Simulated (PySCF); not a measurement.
A PySCF script (with the pyscf-properties extension) for the NMR shieldings of `[H]/N=C\CN(C)[SiH2]S`, C$_{3}$H$_{10}$N$_{2}$SSi, on a GFN2-xTB geometry:

```python
import basis_set_exchange as bse
import numpy as np
from pyscf import gto, dft
from pyscf.prop import nmr

atoms = """
C    -0.407074   -1.521260    0.763501
N    -0.457660   -0.295389    0.003267
C     0.830407    0.075764   -0.539521
C     1.780071    0.508133    0.546307
N     3.011661    0.301529    0.629243
Si   -1.965452    0.308519   -0.541952
S    -1.628098    2.259737   -1.375634
H     0.360309   -1.452668    1.537759
H    -1.369413   -1.699088    1.235053
H    -0.172423   -2.378023    0.121918
H     1.269237   -0.752468   -1.116297
H     0.695690    0.926126   -1.216802
H     1.323188    1.080232    1.350181
H     3.410737   -0.239574   -0.138628
H    -2.611923   -0.401978   -1.642831
H    -2.827469    0.445242    0.626370
H    -1.248788    2.847195   -0.251844
"""
names = dict.fromkeys(["C", "N", "Si", "S", "H"], "pcSseg-1")
basis = {el: gto.basis.parse(bse.get_basis(n, elements=[el], fmt="nwchem")) for el, n in names.items()}
mol = gto.M(atom=atoms, basis=basis, charge=0, verbose=0)
mf = dft.RKS(mol, xc="PBE0")
mf.grids.level = 2
mf.grids.alignment = dft.numint.BLKSIZE   # the property module wants whole blocks of grid points
mf.conv_tol = 1e-9
mf.kernel()

calc = nmr.RKS(mf)   # GIAO
C = mf.mo_coeff
Co = C[:, mf.mo_occ > 0]
resp = mf.gen_response(singlet=True, hermi=2)
def vind(x):   # induced exchange potential for any number of trial vectors
    d = np.einsum("pi,xij,qj->xpq", C, 2 * x.reshape(-1, C.shape[1], Co.shape[1]), Co, optimize=True)
    return np.einsum("xpq,pi,qj->xij", resp(d - d.transpose(0, 2, 1)), C, Co, optimize=True).ravel()
mo1, _ = nmr.rhf.solve_mo1(calc, with_cphf=vind)
sigma = calc.kernel(mo1)
for i, s in enumerate(sigma):   # ppm
    print("%2d %-2s %9.2f" % (i, mol.atom_pure_symbol(i), np.trace(s) / 3))
```

**Question.** What are the results?

**Answer.** 
```
 0 C     150.30
 1 N     239.40
 2 C     127.08
 3 C       4.70
 4 N     -99.87
 5 Si    376.81
 6 S     726.38
 7 H      29.01
 8 H      29.06
 9 H      29.32
10 H      29.27
11 H      27.00
12 H      24.08
13 H      20.50
14 H      26.62
15 H      26.36
16 H      31.28
```

These numbers come from an equivalent density-fitted implementation of the same equations, which agrees with the script to about 0.01 ppm for H and up to a few tenths of a ppm for heavy atoms, so last digits may differ.

**Question.** Turn these shieldings into chemical shifts. Scale: $^{13}$C (σ = 186.93 ppm) and $^{29}$Si (σ = 349.16 ppm) and $^{1}$H (σ = 31.72 ppm) vs TMS; $^{15}$N (σ = 267.73 ppm) against NH3; CS2 for $^{33}$S (σ = 503.73 ppm) (reference shieldings calculated alike).

**Answer.** Averaging equivalent atoms: C 3: 182.2; C 2: 59.8; C 0: 36.6; N 4: 367.6; N 1: 28.3; Si 5: -27.7; S 6: -223; H 13: 11.22; H 12: 7.63; H 14/15: 5.23; H 10/11: 3.58; H 7/8/9: 2.58; H 16: 0.44 ppm. Experimental scales use liquid or dissolved standards, which lie at an offset from isolated NH3 (liquid NH3: subtract about 20 ppm). Unscaled 15N shifts of sp2 nitrogen come out 20 to 40 ppm too high even then.

Size and cost of the density-fitted run: 183 basis functions, 95 s wall time on 1 thread of an Intel Xeon, shared host; peak memory 0.83 GiB.
